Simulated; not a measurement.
Program: an electronic-structure code. Geometries: PBE0-D4/def2-TZVP. ΔE: electronic, gas phase. CBS: MP2 limit from def2 TZ/QZ plus the TZ coupled-cluster correction, frozen cores. This one scheme is used for every species. DFT in def2-TZVPP. B3LYP here is the variant with VWN-RPA as its local correlation; programs differ in this. Elements past krypton have def2 core potentials. For Sn outer-core shells are correlated without core-valence functions, which leaves a few kJ/mol of doubt a bond. One conformer a species, not always the lowest.

`C[O][SnH]([NH2])[F]` + CH₃NH₂ → `C[NH][SnH]([F])[O]C` + NH₃  (ligand exchange at the Sn–N bond)

`C[O][SnH]([NH2])[F]`:

Cartesian coordinates in Å:
```
C 1.784 -0.239 -0.104
O 0.802 -0.096 -1.104
Sn -0.999 0.510 -0.665
N -1.857 -0.561 0.797
F -0.821 2.235 0.163
H 2.139 0.731 0.261
H 2.634 -0.773 -0.537
H 1.429 -0.819 0.759
H -1.837 0.666 -2.123
H -1.547 -1.522 0.849
H -1.728 -0.132 1.705
```

CH₃NH₂:

```xyz
7

C    -0.396   -0.128    0.387
N     0.382    0.392   -0.725
H     0.130   -0.845    1.035
H    -1.292   -0.620    0.004
H    -0.731    0.702    1.013
H     0.694   -0.361   -1.324
H     1.213    0.862   -0.390
```

`C[NH][SnH]([F])[O]C`:

Z-matrix (Å, degrees):
```
C
N 1 1.454
H 1 1.095 2 109.9
H 1 1.091 2 109.5 3 117.5
H 1 1.098 2 114.3 3 -121.5
Sn 2 1.998 1 120.9 3 -156.3
H 2 1.010 1 112.6 3 62.6
O 6 1.943 2 107.5 1 147.9
F 6 1.922 2 100.7 1 34.4
H 6 1.697 2 125.1 1 -86.5
C 8 1.412 6 120.9 2 -45.0
H 11 1.096 8 111.3 6 -81.4
H 11 1.094 8 108.0 6 159.9
H 11 1.097 8 112.6 6 40.4
```

NH₃:

```xyz
4

N     0.006    0.155    0.235
H    -0.908   -0.250    0.075
H     0.235    0.705   -0.584
H     0.668   -0.610    0.274
```

```tsv
level	ΔE (kcal/mol)
r2SCAN-D4	0.9
B3LYP-D4	0.6
ωB97M-V	0.9
r2SCAN	1.2
B3LYP	1.8
MP2/def2-TZVPP	0.2
MP2/def2-QZVPP	-0.1
SCS-MP2/def2-QZVPP	0.3
```

(1) What does CCSD(T)/CBS give? (Best estimate.)

Largest T1 diagnostic among the species: 0.014.

## Answers

(1) Computed: 0.0 kcal/mol. The listed levels differ from it by 0.9, 0.6, 0.9, 1.2, 1.8, 0.2, -0.1, 0.3 kcal/mol.

The D4 term adds −1.2 kcal/mol with B3LYP and −0.7 kcal/mol with PBE0; it sums over pairs of atoms, weighted by their polarisabilities, and B3LYP, whose exchange is more repulsive, gets the larger term. In def2-TZVPP, CCSD(T) changes the Hartree–Fock value by −2.0 kcal/mol (the triples alone add −0.3 kcal/mol) and MP2 changes it by −2.2 kcal/mol.

CCSD(T)/CBS has its own doubt, a few kJ/mol and more with outer-core shells, so smaller differences from it don't rank the levels.

Wall times of runs on species here (4 to 14 atoms): PBE0-D4/def2-TZVPP single point (4 runs), 0.46 to 2.5 s each on 2 to 4 threads, plus one NVIDIA H100 GPU for one of the runs; r2SCAN-D4/def2-TZVPP single point (4 runs), 1.4 to 3.7 s each on 2 to 4 threads, plus one NVIDIA H100 GPU for one of the runs; wB97M-V/def2-TZVPP single point (4 runs), 1.9 to 6 s each on 2 to 4 threads, plus one NVIDIA H100 GPU for one of the runs; MP2/def2-QZVPP single point (3 runs), 4.8 to 13 s each on 2 to 4 threads, plus one NVIDIA H100 GPU for one of the runs; CCSD(T)/def2-QZVPP single point, 10 s on 2 threads; PBE0-D4/def2-TZVP vibrational analysis (3 runs), 7.5 to 95 s each on 2 to 4 threads. They ran on AMD EPYC 7R13 or Intel Xeon 6975P-C (where recorded). Some hosts and some GPUs were shared, and the program was a development build.
